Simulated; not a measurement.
Start from `C[O][W]([NH2])(=[O])=[O]` and change one atom or group to get `[CH3][W]([NH2])(=[O])=[O]`.

PBE0-D4/def2-TZVP geometries, multiplicity 1. Each molecule was computed in one conformer, which needn't be the lowest.

Elements past krypton have def2 core potentials.

| property | `C[O][W]([NH2])(=[O])=[O]` |
| --- | --- |
| HOMO energy (PBE/def2-TZVPP) / eV | -6.88 |
| size of the dipole moment (ωB97M-V/def2-TZVPP) / D | 3.61 |
| HOMO energy (B3LYP/def2-TZVPP) / eV | -8.11 |
| HOMO–LUMO gap (ωB97M-V/def2-TZVPP) / eV | 11.72 |
| HOMO–LUMO gap (PBE0/def2-TZVPP) / eV | 7.26 |
| HOMO–LUMO gap (B3LYP/def2-TZVPP) / eV | 6.77 |

What does the change do to each property? (Estimate.)

The program gave:
| property | `[CH3][W]([NH2])(=[O])=[O]` | shift |
| --- | --- | --- |
| HOMO energy (PBE/def2-TZVPP) / eV | -7.04 | -0.16 |
| size of the dipole moment (ωB97M-V/def2-TZVPP) / D | 4.39 | 0.78 |
| HOMO energy (B3LYP/def2-TZVPP) / eV | -8.39 | -0.28 |
| HOMO–LUMO gap (ωB97M-V/def2-TZVPP) / eV | 11.61 | -0.11 |
| HOMO–LUMO gap (PBE0/def2-TZVPP) / eV | 7.10 | -0.16 |
| HOMO–LUMO gap (B3LYP/def2-TZVPP) / eV | 6.60 | -0.17 |

With PBE0 the HOMO falls by 0.28 eV and the LUMO falls by 0.44 eV, so the gap narrows by about 0.16 eV. PBE moves the HOMO by -0.16 eV and ωB97M-V by -0.35 eV. Dipoles are sizes alone; their direction can turn.

B3LYP here is the variant with VWN-RPA as its local correlation; programs differ in this.

Positive LUMOs are unbound, so they and the gaps depend on the basis.

Wall times of runs on species here (10 to 11 atoms): PBE0-D4/def2-TZVPP single point (2 runs), 2.4 to 2.7 s each; B97M-V/def2-TZVPP single point (2 runs), 5.5 to 8.5 s each; wB97M-V/def2-TZVPP single point (2 runs), 8 to 11 s each; PBE0-D4/def2-TZVP relaxation (2 runs), 26 to 39 s each; PBE0-D4/def2-TZVP vibrational analysis (2 runs), 1.9 to 2.1 min each. They ran on 4 threads of Arm Neoverse V2 or Intel Xeon 6975P-C. The hosts were shared, so the times are rough. The program was a development build.
